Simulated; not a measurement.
Results of a calculation; reference values are marked as such.
Species: Mo2.5+. Configuration: [Kr] 4d(up 3, down 0.5) (fractional occupations, a model configuration).

Code: a radial shooting solver on a logarithmic mesh with Libxc functionals. Model: scalar-relativistic Kohn-Sham, BLYP, spin-polarised, spherical densities, finite nucleus; Fermi nuclear charge, rms radius 4.4091 fm.

Energy parts (hartree):
| part | energy |
|---|---|
| total | -4047.88090 |
| kinetic | 4173.84481 |
| electron-nucleus | -9718.48178 |
| Hartree | 1620.08683 |
| exchange-correlation | -123.33076 |

Orbitals (lengths in bohr, moments of r in powers of bohr; <r^-3> diverges for s and p1/2):
orbital  occ.  eigenvalue (hartree)   <1/r>  <r^-3>
1s up       1             -729.5143   43.55       -
1s down     1             -729.5146   43.55       -
2s up       1             -103.8390   9.804       -
2s down     1             -103.8277   9.805       -
2p up       3             -92.94119   9.533    2552
2p down     3             -92.93273   9.534    2553
3s up       1             -18.43469   3.365       -
3s down     1             -18.42856   3.365       -
3p up       3             -14.86509   3.201   424.8
3p down     3             -14.85821   3.201   424.6
3d up       5              -9.05517   2.969   56.41
3d down     5              -9.04459   2.969   56.40
4s up       1              -3.30204   1.237       -
4s down     1              -3.24218   1.243       -
4p up       3              -2.34309   1.100   61.89
4p down     3              -2.27827   1.105   62.70
4d up       3              -1.00406  0.7935   4.666
4d down   0.5              -0.93953  0.7856   4.601

The highest occupied level is 4d down at -25.566 eV. The electron density at the nucleus is 9.271e+04 e/bohr^3 (large components only). The spin density at the nucleus is -1.969 e/bohr^3 (1s -0.018, 2s -0.535, 3s 0.304, 4s -1.719).

Time and hardware: the calculation behind this took 0.15 s of wall time on one thread (processor not recorded).
